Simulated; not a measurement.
A rate constant, worked out

An elementary step of AlBH₄OF₂, singlet (AlH₃O ([OH][AlH2]) + BHF₂ ([F][BH][F]) → BHOF₂ ([OH][B]([F])[F]) + AlH₃ (still joined by a long Al–O bond); Al–O, B–H broken or loosened, Al–H, O–B formed or tightened). The start structure is the complex of the reactants, bound by 0.79 eV, and the electronic barrier above it is 0.450 eV by CCSD(T) at an estimated basis limit (MP2 extrapolated from triple and quadruple zeta, plus CCSD(T) − MP2 in triple zeta). Basis: def2-TZVPP and def2-QZVPP; cores frozen in the correlated methods. Extrapolation: Hartree–Fock as exp(−7.88 √X), correlation as X^−2.97. Harmonic wavenumbers at PBE0-D4/def2-TZVP, in cm⁻¹:

Start: 101, 272, 318, 385, 424, 450, 494, 565, 596, 623, 748, 844, 978, 999, 1134, 1337, 1563, 1765, 1966, 1988, 3869.

Saddle: 85i, 104, 192, 288, 376, 415, 457, 493, 643, 678, 772, 794, 802, 877, 1074, 1385, 1533, 1831, 1887, 1933, 3827.

(1) Work out the transition-state-theory rate constant at 400 K from these numbers alone (harmonic vibrations; rotation, path degeneracy and anharmonicity left out), and the Wigner tunnelling factor. Use 1 cm⁻¹ = 1.2398 × 10⁻⁴ eV and k_B = 8.617 × 10⁻⁵ eV/K.

T1 diagnostic: at most 0.013.

Results:

(1) Zero-point energies, half the sums: start 21419/2 cm⁻¹ = 1.3278 eV; saddle, real modes only, 20361/2 cm⁻¹ = 1.2622 eV.
Barrier with zero-point energy: 0.450 + 1.2622 − 1.3278 = 0.3844 eV.
k_BT = 0.03447 eV, so the barrier is 11.15 k_BT.
Vibrational partition functions from the zero-point level, ln q = −Σ ln(1 − exp(−hν/k_BT)): start 3.571, saddle 3.709.
k = (k_BT/h) exp(ln q‡ − ln q) exp(−E0/k_BT), with log₁₀(k_BT/h in s⁻¹) = 12.92: log₁₀ k = 12.92 + (0.138 − 11.15)/2.3026 = 8.14, so k ≈ 1 × 10^(8) s⁻¹.
Wigner factor: 1 + (hν‡/k_BT)²/24 = 1 + (0.31)²/24 = 1.00. A change of 1 kcal/mol (0.043 eV) in the barrier would change k by a factor of 3.5 at this temperature.

Ligand swaps between two centres remove the fluorinated layer in thermal atomic layer etching, and scramble precursors in the gas phase.

Labels in which every atom is bracketed show which atoms are joined, not bond orders.

For scale, one of the runs: CCSD(T)/def2-TZVPP, 222 basis functions, launched by `dft run in.yaml --threads 4 --pin off --events-out ev --progress --plain --max-ram 9574MiB`. Hardware: 4 CPU threads of an Intel Xeon Platinum 8375C, shared host. Wall time 54 s; peak host memory 3.7 GiB.
